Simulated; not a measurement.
Values are calculated unless marked as measured or tabulated.
Np+, configuration [Rn] 5f4 6d1 7s1. Code: a radial shooting solver on a logarithmic mesh with Libxc functionals. Model: scalar-relativistic Kohn-Sham, SCAN, spin-polarised, spherical densities, finite nucleus; open shells are filled with parallel spins first (spin-orbit coupling, left out, can overturn this in heavy ions); meta-GGA in the generalised Kohn-Sham scheme; Fermi nuclear charge, rms radius 5.7436 fm.

Radial electron density D(r) = 4 pi r^2 rho(r):

r (bohr)   D(r) (e/bohr)  spin D(r)
0.000631           12.65   0.000404
0.0007345          15.54   0.000494
0.000862           19.23   0.000608
0.001012           23.68   0.000743
0.001187           29.02   0.000902
0.001382           34.99    0.00108
0.001622           42.32    0.00128
0.001903           50.78    0.00151
0.002233           60.35    0.00176
0.0026             70.39    0.00200
0.003051           81.75    0.00224
0.00358            93.54    0.00244
0.004202           105.2    0.00257
0.004891           115.5    0.00259
0.00574            124.7    0.00245
0.006736           131.3    0.00210
0.007905           134.6    0.00152
0.009203           134.3   0.000739
0.0108             130.7  -0.000262
0.01267            125.1   -0.00132
0.01487            120.0   -0.00223
0.01731            118.3   -0.00270
0.02032            122.5   -0.00254
0.02384            134.1   -0.00157
0.02798            151.7   0.000127
0.03257            169.2    0.00205
0.03822            181.6    0.00394
0.04486            182.0    0.00557
0.05264            170.2    0.00799
0.06128            154.5     0.0137
0.07191            145.1     0.0280
0.08439            150.8     0.0576
0.09904            167.0      0.111
0.1153             176.9      0.195
0.1353             166.6      0.326
0.1588             138.0      0.501
0.1863             113.0      0.690
0.2169             109.6      0.809
0.2545             122.2      0.779
0.2987             127.4      0.550
0.3505             109.1      0.216
0.4081             78.74     0.0114
0.4789             53.47      0.130
0.562              43.10      0.685
0.6595             40.16       1.58
0.7678             35.45       2.53
0.901              26.96       3.23
1.057              19.16       3.41
1.241              14.22       3.11
1.444              11.24       2.53
1.695              8.528       1.87
1.989              5.829       1.44
2.334              3.570       1.22
2.718              2.098       1.05
3.189              1.196      0.848
3.742             0.6868      0.599
4.392             0.3669      0.350
5.113             0.1719      0.170
6                0.06042     0.0602
7.041            0.01568     0.0157
8.262           0.002883    0.00288
9.619          0.0004038   0.000404

D(r) has 4 maxima, at r = 0.00843, 0.0417, 0.116, 0.287 bohr, and minima at 0.0170, 0.0737, 0.205 bohr, inside which lie 1.84, 10.84, 30.09 electrons.

Timing: the calculation behind this took 0.48 s of wall time on one thread (processor not recorded).
